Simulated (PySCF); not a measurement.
The PySCF input:
```python
from pyscf import gto, scf, dft, tdscf

mol = gto.Mole()
mol.atom = '''
    P    -0.000000   -0.000000   -1.025967
    P     0.000000    0.000000    0.875030
    H     0.000000    0.000000    2.264069
'''
mol.basis = 'def2-svpd'
mol.charge = 1
mol.spin = 0
mol.verbose = 4
mol.build()

mf = dft.RKS(mol)
mf.xc = 'm062x'
mf.kernel()
td = mf.TDA()
td.nstates = 5
td.kernel()
td.analyze()
```

Problem. Estimate the total energy that M062X/def2-SVPD, TDA (PySCF) returns for this input.

Solution. -682.680903 Ha

Problem. Estimate the excitation energies found that M062X/def2-SVPD, TDA returns for this input.

Solution. 3.11, 3.90, 3.90, 5.20, 5.20 eV

Problem. Estimate the number of basis functions that M062X/def2-SVPD, TDA returns for this input.

Solution. 56

Problem. What is the computed HOMO energy (M062X/def2-SVPD, TDA)?

Solution. -15.92 eV

Problem. What HOMO-LUMO gap does M062X/def2-SVPD, TDA give?

Solution. 7.37 eV
